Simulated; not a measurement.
The numbers below are computed, except where a source is named.
All-electron atom: Cm XXV in [Xe] 4f14 5d4.

Level of theory: scalar-relativistic Kohn-Sham, LB94 model potential, spin-polarised, spherical densities, finite nucleus; open shells are filled with parallel spins first (spin-orbit coupling, left out, can overturn this in heavy ions); Fermi nuclear charge, rms radius 5.8153 fm (a radial shooting solver on a logarithmic mesh with Libxc functionals).

Energy parts (eV):
| part | energy |
|---|---|
| kinetic | 1012242.32 |
| electron-nucleus | -2110004.33 |
| Hartree | 267836.98 |
(The LB94 potential has no energy functional, so no total or exchange-correlation energy is given.)

Orbitals (lengths in bohr, moments of r in powers of bohr):
| orbital | occ. | eigenvalue (eV) | <r^2> | <r> |
|---|---|---|---|---|
| 1s up | 1 | -129699.9 | 0.0002310 | 0.01279 |
| 1s down | 1 | -129699.9 | 0.0002310 | 0.01279 |
| 2s up | 1 | -25174.25 | 0.003429 | 0.05362 |
| 2s down | 1 | -25173.87 | 0.003429 | 0.05362 |
| 2p up | 3 | -20716.56 | 0.003137 | 0.05056 |
| 2p down | 3 | -20716.26 | 0.003137 | 0.05055 |
| 3s up | 1 | -6899.190 | 0.02195 | 0.1384 |
| 3s down | 1 | -6898.688 | 0.02195 | 0.1384 |
| 3p up | 3 | -5673.839 | 0.02391 | 0.1435 |
| 3p down | 3 | -5673.364 | 0.02391 | 0.1435 |
| 3d up | 5 | -4677.486 | 0.01997 | 0.1308 |
| 3d down | 5 | -4676.637 | 0.01997 | 0.1308 |
| 4s up | 1 | -2235.339 | 0.1001 | 0.2979 |
| 4s down | 1 | -2234.290 | 0.1002 | 0.2981 |
| 4p up | 3 | -1835.019 | 0.1176 | 0.3221 |
| 4p down | 3 | -1834.301 | 0.1178 | 0.3223 |
| 4d up | 5 | -1455.300 | 0.1266 | 0.3322 |
| 4d down | 5 | -1454.769 | 0.1269 | 0.3325 |
| 4f up | 7 | -1063.092 | 0.1200 | 0.3217 |
| 4f down | 7 | -1062.715 | 0.1203 | 0.3220 |
| 5s up | 1 | -932.1686 | 0.3884 | 0.5902 |
| 5s down | 1 | -932.1537 | 0.3863 | 0.5886 |
| 5p up | 3 | -795.1044 | 0.4738 | 0.6514 |
| 5p down | 3 | -794.0852 | 0.4709 | 0.6492 |
| 5d up | 4 | -654.7430 | 0.5728 | 0.7144 |
| 5d down | 0 | -652.9520 | 0.5692 | 0.7118 |

The highest occupied level is 5d up at -654.74 eV. Summed over all electrons, <r^2> = 10.17 bohr^2, which gives a Langevin (diamagnetic) susceptibility term of -8.05 x 10^-6 cm^3/mol. Spin moment in Bohr magnetons: 4. The electron density at the nucleus is 9.665e+06 e/bohr^3 (large components only).

Run time: the run behind this took 0.25 s of wall time on one thread (processor not recorded).
